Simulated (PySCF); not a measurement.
Isomers C8H13ClO:

A. `CC(C)[C@H]1C[C@@H](C(=O)Cl)C1`
B. SMILES C(C)/C=C(/C(=O)Cl)C(C)C
C. SMILES C=C[C@@H](C)C(C)(C)C(=O)Cl

Spectrum 1. $^{1}$H NMR (500 MHz, computed): δ 5.75 (m, 1H), 5.55 (m, 1H), 5.52 (m, 1H), 2.65 (m, 1H), 1.33 (s, 3H), 1.08 (d, 3H), 1.02 (s, 3H). $^{13}$C{$^{1}$H} NMR (computed): δ 192.4 (C), 147.9 (CH), 126.6 (CH2), 56.2 (C), 49.9 (CH), 29.3 (CH3), 19.0 (CH3), 18.7 (CH3).

Spectrum 2. $^{1}$H NMR (500 MHz, computed): δ 3.24 (m, 1H), 2.41 (m, 2H), 2.04 (m, 2H), 1.51 (m, 1H), 1.18 (m, 1H), 0.84 (d, 6H). $^{13}$C{$^{1}$H} NMR (computed): δ 186.6 (C), 43.9 (CH), 40.8 (CH), 37.4 (CH), 31.9 (CH2), 20.9 (CH3).

Spectrum 3. $^{1}$H NMR (500 MHz, computed): δ 7.60 (t, 1H), 2.63 (sept, 1H), 2.35 (m, 2H), 1.26 (d, 6H), 1.14 (t, 3H). $^{13}$C{$^{1}$H} NMR (computed): δ 176.7 (C), 162.2 (CH), 149.4 (C), 33.5 (CH), 27.0 (CH2), 22.2 (CH3), 15.6 (CH3).

Theoretical values (PySCF 2.14): PBE0/pcSseg-1 with gauge-including orbitals, geometry from GFN2-xTB. One averaged value for each set of equivalent atoms, isolated molecule, a single conformation, non-relativistic Hamiltonian.

Chemical shifts δ = σref − σ; $^{1}$H (σref 31.72) and $^{13}$C (σref 186.93) vs TMS, all at this level. Where no couplings were computed, multiplicities follow the n + 1 count of equivalent neighbours, and m marks all less simple cases (inequivalent or close neighbours, rings, F or P nearby). Shifts are as computed. Against solution values, carbons near 30 ppm lie about +3 ppm off and those near 130 ppm about +5 ppm; carbons on Cl a further +6 ppm. Of 1211 compounds with measured shifts, 218 miss one by over three times the rms of a fit or turn the order of signals round; such compounds aren't used in these exercises. Carbons bonded to Cl come out too deshielded.

Q: Which spectrum belongs to which compound?

A: 1–C, 2–A, 3–B.

- Spectrum 1 (C): 8 $^{13}$C signals; δC 147.9 is an alkene CH; δC 126.6 is a terminal =CH2 carbon.
- Spectrum 2 (A): 6 $^{13}$C signals; δC 43.9 is an sp3 CH α to a carbonyl; δC 40.8 is an sp3 CH.
- Spectrum 3 (B): 7 $^{13}$C signals; δC 162.2 is a β carbon of a C=C–C=O unit; δC 149.4 is an α carbon of a C=C–C=O unit.

Timing: 3 timed runs behind this (PBE0/pcSseg-1 NMR shielding; inputs of 23 atoms) took 74 s to 3.2 min of wall time each, on one thread of Arm Neoverse V1 (where recorded). Some hosts were shared with other jobs.
